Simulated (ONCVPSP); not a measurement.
Bi ONCV: all-electron and pseudo phase curves

Bi, optimised norm-conserving Vanderbilt (ONCV), made with ONCVPSP 4.0.1 (PBEsol, scalar-relativistic). Core [Xe] 4f14, reference 5d10 6s2 6p3. Waves: 6s: rc 1.70 bohr, ncon 4, nbas 7, qcut 3.5 1/bohr, 2 projectors, debl 0.9 Ha; 6p: rc 2.40 bohr, ncon 3, nbas 6, qcut 3.4 1/bohr, 2 projectors, debl 3.7 Ha; 5d: rc 1.45 bohr, ncon 4, nbas 8, qcut 10.2 1/bohr, 1 projector; f scattering state at 0.45 Ha: rc 1.95 bohr, ncon 4, nbas 9, qcut 5.9 1/bohr, 2 projectors, debl 3.5 Ha. Local part: polynomial inside 1.20 bohr (lpopt 1, dvloc0 0 Ha). Core correction: Teter function, fcfact 2.5, rcfact 1.15.

The phase is arctan(r·R′/R) of the radial function R(r), unwrapped; energies in Ha, scanned from -2 to 5 Ha. A pole is an energy at which the radial function vanishes at the test radius. The pseudo phase is shifted by a multiple of π to meet the all-electron one at the reference energy, and phase errors are pseudo minus all-electron; the curves can meet again beyond the range given. Levels narrower than the energy grid can be missing from the lists of poles.

Task: For each channel, where are the poles, and over which energies does the pseudopotential scatter like the atom?

Result:

| channel | radius (bohr) | reference energy (Ha) | poles, all-electron | poles, pseudo | unbroken range about the reference energy with phases within 0.05 rad | phase error 1 Ha above the reference energy (rad) |
| --- | --- | --- | --- | --- | --- | --- |
| s | 1.72 | -0.53 | 3.47 | 3.52 | the whole range | +0.000 |
| p | 2.43 | -0.17 | 1.26 | 1.19, 1.85 | below 1.6 | -0.007 |
| d | 1.47 | -0.99 | 0.61 | 0.60 | below 3.6 | -0.001 |
| f | 1.97 | 0.45 | 2.29 | 2.31 | the whole range | +0.002 |

Note: ghosts flagged at negative energy: s at -119.1 eV; GHOST(+) flagged for p at 50.5 eV, s at 300.3 eV. A true bound ghost makes a file unfit for plane-wave use.

Phases in the p channel:

```json
{"E (Ha)": "-1.98", "all-electron": "1.262", "pseudo": "1.256"}
{"E (Ha)": "-1.62", "all-electron": "1.200", "pseudo": "1.194"}
{"E (Ha)": "-1.26", "all-electron": "1.095", "pseudo": "1.089"}
{"E (Ha)": "-0.90", "all-electron": "0.875", "pseudo": "0.868"}
{"E (Ha)": "-0.54", "all-electron": "0.275", "pseudo": "0.269"}
{"E (Ha)": "-0.18", "all-electron": "-0.746", "pseudo": "-0.746"}
{"E (Ha)": "0.18", "all-electron": "-1.216", "pseudo": "-1.217"}
{"E (Ha)": "0.54", "all-electron": "-1.402", "pseudo": "-1.406"}
{"E (Ha)": "0.90", "all-electron": "-1.502", "pseudo": "-1.510"}
{"E (Ha)": "1.26", "all-electron": "-1.570", "pseudo": "-1.585"}
{"E (Ha)": "1.62", "all-electron": "-1.628", "pseudo": "-1.681"}
{"E (Ha)": "1.98", "all-electron": "-1.686", "pseudo": "-4.790"}
{"E (Ha)": "2.34", "all-electron": "-1.760", "pseudo": "-4.887"}
{"E (Ha)": "2.70", "all-electron": "-1.878", "pseudo": "-5.011"}
{"E (Ha)": "3.06", "all-electron": "-2.147", "pseudo": "-5.283"}
{"E (Ha)": "3.42", "all-electron": "-3.050", "pseudo": "-6.190"}
{"E (Ha)": "3.78", "all-electron": "-4.075", "pseudo": "-7.215"}
{"E (Ha)": "4.14", "all-electron": "-4.381", "pseudo": "-7.522"}
{"E (Ha)": "4.50", "all-electron": "-4.503", "pseudo": "-7.645"}
{"E (Ha)": "4.86", "all-electron": "-4.570", "pseudo": "-7.713"}
```

The ONCVPSP run behind this took 6 s of wall time on one thread (processor not recorded).
